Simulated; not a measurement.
A set of 12 reactions (ligand exchange), with CCSD(T)/CBS values in kJ/mol:

```csv
reaction,ΔE
`[SiH3][Sb]([SiH3])[Cl]` + `[NH2][Al]([NH2])[F]` → `[NH2][Al]([F])[NH][SiH3]` + `[SiH3][SbH][Cl]`,-13.6
`B[CH2][GeH2][SeH]` + `N=CO` → `BOC=N` + `[CH3][GeH2][SeH]`,-91.4
`CC[N](C)[Ge]([Cl])([Cl])[Cl]` + `CC(C)N` → `CC(C)[NH][Ge]([Cl])([Cl])[Cl]` + `CCNC`,-0.3
`O[SiH2]S[SiH3]` + `[NH2][ZnH]` → `O[SiH2][NH][ZnH]` + `[SiH3]S`,-14.7
`F[SiH2]O[SiH2][SiH3]` + `CC(=O)O` → `CC(=O)O[SiH2]F` + `O[SiH2][SiH3]`,33.5
`O[SiH2]P[SiH3]` + `O[SiH](O)O` → `O[SiH2]O[SiH](O)O` + `[SiH3]P`,-101.5
`C[O][InH2]` + `CCO` → `CC[O][InH2]` + CH₃OH,0.9
`C=COC(=O)[SiH3]` + `[CH3][Al]([F])[SH]` → `[CH3][Al]([F])[S][SiH3]` + `C=COC=O`,-64.6
`C=C[SiH2]O[SiH2]F` + `N[SiH](O)O` → `O[SiH](O)N[SiH2]F` + `C=C[SiH2]O`,52.4
`CO[SiH2][CH](F)[InH2]` + HI → `[InH2][I]` + `CO[SiH2]CF`,-151.1
`C=C(F)[SiH](O)F` + `[SH][GeH3]` → `O[SiH](F)[S][GeH3]` + `C=CF`,-76.5
`[CH3][SnH2][GaH2]` + H–F → `[F][GaH2]` + `[CH3][SnH3]`,-39.3
```

Calculated with an electronic-structure code (gas phase, PBE0-D4/def2-TZVP geometries, no zero-point term in ΔE). CBS: MP2 limit from def2 TZ/QZ plus the TZ coupled-cluster correction, frozen cores. This one scheme is used for every species. Functionals use def2-TZVPP. B3LYP here is the variant with VWN-RPA as its local correlation; programs differ in this. def2 core potentials past Kr. For Ga, Ge, I, In, Sb, Se, Sn outer-core shells are correlated without core-valence functions, which leaves a few kJ/mol of doubt a bond. Scalar relativity is left out up to krypton. Each species was taken in one conformer, which may not be the lowest. Close contacts that the SMILES don't draw, and that count in the energies: In···O 2.47 Å in `CO[SiH2][CH](F)[InH2]`.

Give the mean, mean absolute and largest difference (level minus CCSD(T)/CBS, kJ/mol) for: r2SCAN-D4, PBE0-D4, B3LYP-D4, ωB97M-V, B2PLYP, PBE, r2SCAN, B3LYP, SCS-MP2/def2-TZVPP, MP2/def2-QZVPP, SCS-MP2/def2-QZVPP, HF/CBS(def2), MP2/CBS(def2), CCSD/CBS(def2). (Best estimate.)

Computed: 
```tsv
level	mean	mean absolute	largest
r2SCAN-D4	-0.8	3.4	-15.7
PBE0-D4	1.6	4.9	14.0
B3LYP-D4	-0.7	3.6	-11.4
ωB97M-V	-2.0	2.7	-14.5
B2PLYP	-2.8	5.6	-17.6
PBE	3.3	7.3	20.1
r2SCAN	-1.1	3.8	-16.8
B3LYP	-2.4	7.5	-18.3
SCS-MP2/def2-TZVPP	-3.3	4.4	-16.3
MP2/def2-QZVPP	-0.8	2.3	-6.1
SCS-MP2/def2-QZVPP	-2.7	3.7	-12.2
HF/CBS(def2)	-11.8	17.9	-48.1
MP2/CBS(def2)	-0.1	3.4	-7.1
CCSD/CBS(def2)	-1.2	2.2	-6.2
```

The largest T1 diagnostic in the set is 0.017, for `C[O][InH2]` (customary mark 0.02).

CCSD(T)/CBS is a level of theory with its own doubt, and the functionals carry their triple-zeta basis error, so these figures describe this set and don't rank the functionals.

Wall times of runs on species here (2 to 16 atoms): PBE0-D4/def2-TZVPP single point (48 runs), 0.15 to 16 s each on 2 to 5 threads, plus one NVIDIA H100 GPU for 6 of the runs; B97M-V/def2-TZVPP single point (38 runs), 0.45 to 19 s each on 2 to 5 threads, plus one NVIDIA H100 GPU for 4 of the runs; CCSD(T)/def2-QZVPP single point (9 runs), 0.75 s to 9.2 min each on 2 to 3 threads, plus one NVIDIA H100 GPU for 5 of the runs; PBE0-D4/def2-TZVP vibrational analysis (38 runs), 1.2 s to 6.7 min each on 2 to 5 threads, plus one NVIDIA H100 GPU for 4 of the runs. They ran on various AMD EPYC, Arm Neoverse and Intel Xeon processors (where recorded). Some hosts and some GPUs were shared, so the times are rough. The program was a development build.
